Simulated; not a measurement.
Computed with an electronic-structure code on PBE0-D4/def2-TZVP structures; ΔE is electronic, products minus reactants. CCSD(T)/CBS is the MP2 limit (def2-TZVPP, def2-QZVPP) plus CCSD(T) − MP2 in def2-TZVPP, frozen cores. This one scheme is used for every species. DFT in def2-TZVPP. B3LYP here is the variant with VWN-RPA as its local correlation; programs differ in this. HSE06 is defined as in plane-wave codes. One conformer a species, not always the lowest.

`BOB` + `C[SiH](S)Cl` → `BS[SiH](C)Cl` + `BO`  (ligand exchange at a B–O bond)

```
             level  ΔE (kcal/mol)  difference from CCSD(T)/CBS
       LDA (SPW92)            0.4                         -3.3
            PBE-D4            0.1                         -3.6
         revPBE-D4           -0.2                         -3.9
           BLYP-D4            2.9                         -0.8
         r2SCAN-D4            2.2                         -1.5
            B97M-V            2.8                         -0.9
           PBE0-D4            1.8                         -1.9
          B3LYP-D4            4.1                          0.4
        r2SCANh-D4            2.6                         -1.1
        r2SCAN0-D4            3.2                         -0.5
          HSE06-D4            1.8                         -1.9
          BHLYP-D4            6.1                          2.4
      CAM-B3LYP-D4            5.5                          1.8
           ωB97X-V            4.3                          0.6
           ωB97M-V            4.0                          0.3
            B2PLYP            4.7                          1.0
               PBE            0.9                         -2.8
              BLYP            4.4                          0.7
            r2SCAN            2.4                         -1.3
              PBE0            2.5                         -1.2
             B3LYP            5.4                          1.7
           r2SCANh            2.8                         -0.9
           r2SCAN0            3.5                         -0.2
             HSE06            2.4                         -1.3
             BHLYP            7.2                          3.5
         CAM-B3LYP            6.3                          2.6
           LC-ωPBE            3.6                         -0.1
RPA@PBE/def2-TZVPP            3.8                          0.1
       HF/def2-SVP           10.8                          7.1
      MP2/def2-SVP            4.2                          0.5
  CCSD(T)/def2-SVP            4.1                          0.4
     HF/def2-TZVPP           10.5                          6.8
    MP2/def2-TZVPP            3.0                         -0.7
SCS-MP2/def2-TZVPP            4.7                          1.0
   CCSD/def2-TZVPP            4.8                          1.1
CCSD(T)/def2-TZVPP            3.6                         -0.1
     HF/def2-QZVPP           10.9                          7.2
      HF/CBS(def2)           11.0                          7.3
     MP2/CBS(def2)            3.2                         -0.5
    CCSD/CBS(def2)            5.0                          1.3
       CCSD(T)/CBS            3.7                            0
```

Largest T1 diagnostic among the species: 0.014.

The D4 term adds −1.2 kcal/mol with B3LYP and −0.7 kcal/mol with PBE0; it sums over pairs of atoms, weighted by their polarisabilities, and B3LYP, whose exchange is more repulsive, gets the larger term. From r2SCAN to r2SCAN0 (25 % exact exchange), in def2-TZVPP and without D4, ΔE moves by +1.1 kcal/mol. In def2-TZVPP, CCSD(T) changes the Hartree–Fock value by −7.0 kcal/mol (the triples alone add −1.3 kcal/mol) and MP2 changes it by −7.5 kcal/mol.

CCSD(T)/CBS has its own doubt, a few kJ/mol and more with outer-core shells, so smaller differences from it don't rank the levels.

Wall times of runs on species here (5 to 11 atoms): revPBE-D4/def2-TZVPP single point (4 runs), 0.55 to 2.1 s each; PBE-D4/def2-TZVPP single point (4 runs), 0.75 to 3.4 s each; r2SCANh-D4/def2-TZVPP single point (4 runs), 1.3 to 6 s each; PBE0-D4/def2-TZVPP single point (4 runs), 0.65 to 5.5 s each; PBE0-D4/def2-TZVP relaxation (4 runs), 3.9 to 31 s each; PBE0-D4/def2-TZVP vibrational analysis (4 runs), 13 s to 2.1 min each. They ran on 2 to 4 threads of Arm Neoverse V2 or Intel Xeon Platinum 8259CL (where recorded). Some hosts were shared with other jobs. The program was a development build.
